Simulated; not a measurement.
Hg IV, 77 electrons, occupied as [Kr] 4d10 4f14 5s2 5p5 5d10 (not the ground configuration).

Calculated with a radial shooting solver on a logarithmic mesh with Libxc functionals: Dirac Kohn-Sham, PBE, spin-unpolarised, spherical densities, finite nucleus; open shells fill j = l - 1/2 first; Fermi nuclear charge, rms radius 5.4648 fm.

Energy parts (hartree):
part                       energy
total                 -19653.0046
kinetic                22656.3565
electron-nucleus      -49466.1207
Hartree                 7529.2027
exchange-correlation    -372.4430

Orbitals (lengths in bohr, moments of r in powers of bohr; r(max) is where P^2 peaks; r(90%) holds 90 % of the orbital's charge):
| orbital | occ. | eigenvalue (hartree) | <r^4> | <r^2> | r(max) | r(90%) | small-component weight |
|---|---|---|---|---|---|---|---|
| 1s1/2 | 2 | -3051.451 | 3.998e-07 | 0.0003810 | 0.01022 | 0.0304 | 9.25e-02 |
| 2s1/2 | 2 | -541.5302 | 0.00005791 | 0.005741 | 0.05937 | 0.109 | 2.13e-02 |
| 2p1/2 | 2 | -519.7952 | 0.00003430 | 0.004054 | 0.04362 | 0.0950 | 2.14e-02 |
| 2p3/2 | 4 | -448.2201 | 0.00005385 | 0.005239 | 0.05110 | 0.107 | 1.89e-02 |
| 3s1/2 | 2 | -129.5326 | 0.002101 | 0.03725 | 0.1670 | 0.265 | 7.11e-03 |
| 3p1/2 | 2 | -119.7023 | 0.001827 | 0.03392 | 0.1558 | 0.257 | 7.06e-03 |
| 3p3/2 | 4 | -103.8488 | 0.002546 | 0.04031 | 0.1709 | 0.279 | 6.36e-03 |
| 3d3/2 | 4 | -87.51115 | 0.001683 | 0.03086 | 0.1330 | 0.252 | 6.24e-03 |
| 3d5/2 | 6 | -84.11392 | 0.001859 | 0.03260 | 0.1372 | 0.258 | 6.05e-03 |
| 4s1/2 | 2 | -29.53930 | 0.04681 | 0.1800 | 0.3763 | 0.573 | 2.42e-03 |
| 4p1/2 | 2 | -25.31678 | 0.04975 | 0.1832 | 0.3742 | 0.583 | 2.33e-03 |
| 4p3/2 | 4 | -21.48849 | 0.06857 | 0.2154 | 0.4053 | 0.631 | 2.06e-03 |
| 4d3/2 | 4 | -14.57209 | 0.08103 | 0.2262 | 0.3976 | 0.660 | 1.86e-03 |
| 4d5/2 | 6 | -13.85806 | 0.08925 | 0.2375 | 0.4071 | 0.676 | 1.79e-03 |
| 4f5/2 | 6 | -4.95735 | 0.1531 | 0.2760 | 0.3643 | 0.765 | 1.42e-03 |
| 4f7/2 | 8 | -4.80297 | 0.1620 | 0.2838 | 0.3688 | 0.776 | 1.39e-03 |
| 5s1/2 | 2 | -5.65289 | 1.184 | 0.9058 | 0.8275 | 1.28 | 6.28e-04 |
| 5p1/2 | 2 | -4.25065 | 1.641 | 1.051 | 0.8712 | 1.39 | 5.44e-04 |
| 5p3/2 | 3 | -3.56651 | 2.375 | 1.261 | 0.9490 | 1.53 | 4.62e-04 |
| 5d3/2 | 4 | -1.64529 | 7.328 | 2.096 | 1.121 | 2.03 | 2.85e-04 |
| 5d5/2 | 6 | -1.56708 | 8.345 | 2.234 | 1.154 | 2.10 | 2.68e-04 |
| 6s1/2 | 0 | -1.26640 | 43.50 | 5.483 | 1.989 | 3.17 | 1.13e-04 |
| 6p1/2 | 0 | -0.95532 | 79.05 | 7.356 | 2.284 | 3.69 | 8.38e-05 |
| 6p3/2 | 0 | -0.86979 | 107.4 | 8.620 | 2.500 | 3.98 | 7.27e-05 |

The highest occupied level is 5d5/2 at -42.642 eV. Summed over all electrons, <r^2> = 37.99 bohr^2, which gives a Langevin (diamagnetic) susceptibility term of -30.1 x 10^-6 cm^3/mol. The electron density at the nucleus is 2.324e+06 e/bohr^3.

Run time: the run behind this took 0.24 s on one thread (processor not recorded).
